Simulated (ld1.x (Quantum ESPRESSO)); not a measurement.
## What one change does to a pseudopotential (Rn (Z = 86), TM)

* Element: radon (Rn)
* Generator: ld1.x (Quantum ESPRESSO) 7.5
* Type: norm-conserving Troullier–Martins (Kleinman–Bylander form)
* Functional: LDA (PZ)
* Relativity: scalar-relativistic
* Frozen core: [Xe] 4f14 5d10
* Valence charge: 8
* Reference configuration: 6s2 6p5 (charge +1)
* Partial waves: 6s (bound): rc 1.55 bohr; 6p (bound): rc 1.50 bohr; 6d channel at -0.15 Ry: rc 1.40 bohr
* Local potential: all-electron potential smoothed inside 1.30 bohr (lloc = -1)
* Core correction: Bessel-smoothed model core inside 0.75 bohr

Change: local potential all-electron potential smoothed inside 0.84 bohr (lloc = -1).

Cutoffs: the cutoffs (Ry, on a coarse ladder) from which the occupation-weighted sum of valence levels, in a spherical-Bessel basis at the reference potential, stays within 10 and 1 mRy of its value at 400 Ry; they do not see the model core or the augmentation charge, which bear on the density cutoff. Errors are all-electron minus pseudo energies relative to the spin-unpolarised reference configuration.

Q: How do hardness, ghosts and transferability respond?

A: The potential gets neither clearly harder nor softer (140 Ry and 200 Ry → 140 Ry and 200 Ry); the bound ghosts move from d, p, s to d, f, p, s; of the 8 tests that both files solve, the error grows in 1 and shrinks in 6 by more than 15 % and 0.3 meV (median size 32.0 → 13.4 meV); the range in which the s phases agree widens (upper end 1.9 → at the end of the scan). In the separable form a ghost depends on how the local part lies against the semilocal potential of the channel, so the choice of the local part can create or remove one.

```csv
quantity,base,changed
"cutoff, loose",140 Ry,140 Ry
"cutoff, tight",200 Ry,200 Ry
loose cutoff by channel (10 mRy a level),"s 35 Ry, p 100 Ry","s 30 Ry, p 80 Ry"
bound ghosts,"s, d, p","s, p, d, f"
"error for 6s2 6p6, meV [ΔE -11.95 eV]",-11,+10
"error for 6s2 6p4, meV [ΔE 20.62 eV]",-38,-8.1
"error for 6s2 6p3, meV [ΔE 50.61 eV]",-154,-32
"error for 6s2 6p5.5, meV [ΔE -7.01 eV]",-1.5,+4.4
"error for 6s2 6p2, meV [ΔE 90.56 eV]",-368,-123
"error for 6s1 6p6, meV [ΔE 15.09 eV]",-26,-17
"error for 6s2 6p5 (spin-polarised), meV [ΔE -0.13 eV]",-1.2,-0.8
"error for 6s2 6p4 (spin-polarised), meV [ΔE 20.05 eV]",-41,-17
s: phases at 1.69 bohr within 0.05 rad from the reference energy up to (Ry; the scan ends near 5),1.9,to the end of the scan
p: phases at 1.69 bohr within 0.05 rad from the reference energy up to (Ry; the scan ends near 5),0.1,-0.4
d: phases at 1.69 bohr within 0.05 rad from the reference energy up to (Ry; the scan ends near 5),2.1,1.8
```

 A true bound ghost makes a file unfit for plane-wave use even where its test errors are small: the radial tests pick states by their node count and pass the ghost by.

Run times: of two timed runs behind this, the shorter took 1.9 s of wall time and the longer 2 s, on one thread (processor not recorded).
